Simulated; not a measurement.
Ionisation ladder of cerium, from Ce XXIII to Ce XLIV. Each ion is in the ground configuration listed by NIST, and IE = E(next ion) - E(this ion). Calculated with a radial shooting solver on a logarithmic mesh with Libxc functionals: non-relativistic Kohn-Sham, LDA (Slater exchange, Perdew-Wang correlation), spin-unpolarised, spherical densities, point nucleus; relativity is left out, which matters for an element this heavy.

species,configuration,E (hartree),"IE, Delta-SCF (eV)",-e(HOMO) (eV),HOMO,"IE, NIST (eV)",kind,error (eV)
Ce XXIII,[Kr],-8355.4557,747.69,729.28,4p,749,theory,-1.3
Ce XXIV,[Ar] 3d10 4s2 4p5,-8327.9787,784.76,766.16,4p,785,theory,-0.2
Ce XXV,[Ar] 3d10 4s2 4p4,-8299.1394,822.20,803.42,4p,824,theory,-1.8
Ce XXVI,[Ar] 3d10 4s2 4p3,-8268.9242,859.96,841.03,4p,862,theory,-2.0
Ce XXVII,[Ar] 3d10 4s2 4p2,-8237.3212,898.00,878.94,4p,924,theory,-26.0
Ce XXVIII,[Ar] 3d10 4s2 4p1,-8204.3203,936.20,917.08,4p,965,theory,-28.8
Ce XXIX,[Ar] 3d10 4s2,-8169.9157,1029.5,1010.4,4s,1060,theory,-30.5
Ce XXX,[Ar] 3d10 4s1,-8132.0841,1066.7,1048.4,4s,1103.5,semi-emp.,-36.8
Ce XXXI,[Ar] 3d10,-8092.8818,1919.2,1874.3,3d,1908,theory,+11.2
Ce XXXII,[Ar] 3d9,-8022.3508,2010.2,1964.5,3d,1994,theory,+16.2
Ce XXXIII,[Ar] 3d8,-7948.4755,2102.8,2056.3,3d,2087,theory,+15.8
Ce XXXIV,[Ar] 3d7,-7871.2008,2196.7,2149.5,3d,2185,theory,+11.7
Ce XXXV,[Ar] 3d6,-7790.4722,2292.2,2244.2,3d,2280,theory,+12.2
Ce XXXVI,[Ar] 3d5,-7706.2356,2389.1,2340.4,3d,2378,theory,+11.1
Ce XXXVII,[Ar] 3d4,-7618.4382,2487.4,2438.0,3d,2500,theory,-12.6
Ce XXXVIII,[Ar] 3d3,-7527.0277,2587.1,2537.0,3d,2600,theory,-12.9
Ce XXXIX,[Ar] 3d2,-7431.9529,2688.2,2637.4,3d,2706,theory,-17.8
Ce XL,[Ar] 3d1,-7333.1641,2790.6,2739.2,3d,2806,theory,-15.4
Ce XLI,[Ar],-7230.6127,3066.8,3021.7,3p,3087,theory,-20.2
Ce XLII,[Ne] 3s2 3p5,-7117.9102,3157.4,3112.0,3p,3176,theory,-18.6
Ce XLIII,[Ne] 3s2 3p4,-7001.8779,3248.6,3202.9,3p,3274,theory,-25.4
Ce XLIV,[Ne] 3s2 3p3,-6882.4953,3340.2,3294.3,3p,3366,theory,-25.8

Reference values: NIST Atomic Spectra Database (exp. = measured, semi-emp. = semi-empirical, theory = theoretical value adopted there). The ionisation energy per charge of the ion left behind rises most, in proportion, at Ce XXXI ([Ar] 3d10), from 35.558 to 61.911 eV. Relativity is left out here, which matters for elements this heavy. Spin polarisation and multiplet splitting are left out, so open shells lie too high by an amount that depends on their filling.

Beside tabulated values, note that spin-unpolarised runs miss the spin-polarisation part of the exchange energy of open shells.

Cost: 23 timed runs behind this needed 0.05 to 0.09 s of wall time each (median 0.06 s), on one thread (processor not recorded).
